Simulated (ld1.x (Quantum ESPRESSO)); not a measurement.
**Configuration tests for zirconium (Zr) (ultrasoft)**

ld1.x (Quantum ESPRESSO) 7.5 input, shortened:

```
&input
   title='Zr', zed=40., rel=1, dft='PZ', iswitch=3,
   config='[Kr] 4d2 5s2 5p0'
 /
 &inputp
   pseudotype=3, tm=.true., lloc=-1, rcloc=2.20,
   nlcc=.true.,
   which_augfun='PSQ', rmatch_augfun_nc=.true.
 /
6
4S  1  0   2.00   0.00  1.75  1.90  0.0
5S  2  0   2.00   0.00  1.75  1.90  0.0
4P  2  1   6.00   0.00  2.15  2.60  0.0
5P  3  1   0.00   0.00  2.15  2.60  0.0
4D  3  2   2.00   0.00  1.95  2.50  0.0
4D  3  2   0.00   0.35  1.95  2.50  0.0
 &test
   configts(1)='4s2 4p6 4d2 5s2 5p0'
 /
```

Energies are relative to the spin-unpolarised reference configuration 4s2 4p6 4d2 5s2 5p0; without spin polarisation the order of configurations can differ from experiment. Spin-polarised rows fill each open shell by Hund’s rule, majority spin first.

Its overlap operator is not positive definite in a basis up to 400 Ry (lowest eigenvalue s -0.09, p -18.99), so the file is unfit for use: the generalised eigenproblem breaks down once the basis is large enough, and its test numbers describe a broken file.

```
               valence configuration  charge  ΔE all-electron (eV)  error AE − PS (meV)
                 4s2 4p6 4d2 5s1 5p0      +1                 7.352                 -3.7
                 4s2 4p6 4d2 5s0 5p0      +2                20.593                  -24
                 4s2 4p6 4d1 5s0 5p0      +3                43.414                 -119
                 4s2 4p6 4d2 5s1 5p1       0                 3.117                  -36
                 4s2 4p6 4d3 5s0 5p0      +1                 7.809                  -51
                 4s2 4p6 4d1 5s2 5p0      +1                 7.822                  -34
             4s2 4p6 4d2.5 5s1.5 5p0       0                 0.526                 -7.6
4s2 4p6 4d2 5s2 5p0 (spin-polarised)       0                -0.483                  +30
4s2 4p6 4d2 5s1 5p0 (spin-polarised)      +1                 6.271                  +18
```

These tests converged, but a pseudo level misses the all-electron one widely, so the file describes the atom poorly there or has found another state: 4s2 4p6 4d1 5s0 5p0: empty 5p by 4.2 eV (a node warning on the way).

The ghost test of this file was not conclusive.

Run time: the calculation behind this needed 2.7 s of wall time on one thread (processor not recorded).
